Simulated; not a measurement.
The protactinium ion Pa16+, 75 electrons, occupied as [Xe] 4f14 5d7.

All-electron calculation, scalar-relativistic Kohn-Sham, BLYP, spin-polarised, spherical densities, finite nucleus; open shells are filled with parallel spins first (spin-orbit coupling, left out, can overturn this in heavy ions); Fermi nuclear charge, rms radius 5.6995 fm. Program: a radial shooting solver on a logarithmic mesh with Libxc functionals.

Energy parts (hartree):
| part | energy |
|---|---|
| total | -27113.4614 |
| kinetic | 31717.8092 |
| electron-nucleus | -67662.8699 |
| Hartree | 9284.4730 |
| exchange-correlation | -452.8737 |

Orbitals (lengths in bohr, moments of r in powers of bohr):
| orbital | occ. | eigenvalue (hartree) | <r^4> | <1/r> | <r^2> |
|---|---|---|---|---|---|
| 1s up | 1 | -4159.961 | 2.077e-07 | 120.2 | 0.0002701 |
| 1s down | 1 | -4159.961 | 2.077e-07 | 120.2 | 0.0002701 |
| 2s up | 1 | -783.5957 | 0.00002859 | 28.34 | 0.004040 |
| 2s down | 1 | -783.5703 | 0.00002859 | 28.34 | 0.004040 |
| 2p up | 3 | -655.7187 | 0.00002572 | 23.82 | 0.003590 |
| 2p down | 3 | -655.6970 | 0.00002572 | 23.82 | 0.003590 |
| 3s up | 1 | -205.1843 | 0.001009 | 10.46 | 0.02587 |
| 3s down | 1 | -205.1733 | 0.001009 | 10.46 | 0.02586 |
| 3p up | 3 | -169.5594 | 0.001192 | 9.185 | 0.02761 |
| 3p down | 3 | -169.5475 | 0.001192 | 9.185 | 0.02761 |
| 3d up | 5 | -138.0328 | 0.0009189 | 8.533 | 0.02297 |
| 3d down | 5 | -138.0135 | 0.0009189 | 8.533 | 0.02297 |
| 4s up | 1 | -59.84039 | 0.02043 | 4.566 | 0.1195 |
| 4s down | 1 | -59.81657 | 0.02043 | 4.565 | 0.1196 |
| 4p up | 3 | -48.16876 | 0.02815 | 4.031 | 0.1390 |
| 4p down | 3 | -48.14649 | 0.02811 | 4.031 | 0.1389 |
| 4d up | 5 | -36.21917 | 0.03533 | 3.645 | 0.1516 |
| 4d down | 5 | -36.19298 | 0.03523 | 3.645 | 0.1515 |
| 4f up | 7 | -23.49664 | 0.04067 | 3.304 | 0.1513 |
| 4f down | 7 | -23.46794 | 0.04035 | 3.307 | 0.1509 |
| 5s up | 1 | -21.12259 | 0.3447 | 2.088 | 0.4995 |
| 5s down | 1 | -21.00644 | 0.3427 | 2.095 | 0.4977 |
| 5p up | 3 | -17.39577 | 0.5270 | 1.833 | 0.6151 |
| 5p down | 3 | -17.26334 | 0.5260 | 1.837 | 0.6140 |
| 5d up | 5 | -13.32027 | 0.8830 | 1.581 | 0.7873 |
| 5d down | 2 | -13.18241 | 0.8892 | 1.582 | 0.7889 |
| 6s up | 0 | -10.26405 | 3.964 | 1.092 | 1.722 |
| 6s down | 0 | -10.18457 | 4.046 | 1.084 | 1.740 |
| 6p up | 0 | -8.88471 | 5.998 | 0.9733 | 2.119 |
| 6p down | 0 | -8.82445 | 6.133 | 0.9654 | 2.144 |

The highest occupied level is 5d down at -358.71 eV. For comparison, the ionisation energy in NIST's Atomic Spectra Database is 369 eV (theoretical). In exact Kohn-Sham theory the highest level is minus the ionisation energy, but local and semilocal functionals leave it too shallow, through self-interaction and a potential that decays too fast; potentials with the right tail come closer. Spin moment in Bohr magnetons: 3. The density falls to 0.001 e/bohr^3 at r = 1.94 bohr. The spin density at the nucleus is -54.20 e/bohr^3 (1s -1.52, 2s -13.27, 3s 1.05, 4s 12.51, 5s -52.97).

Timing: the run behind this took 0.27 s on one thread (processor not recorded).
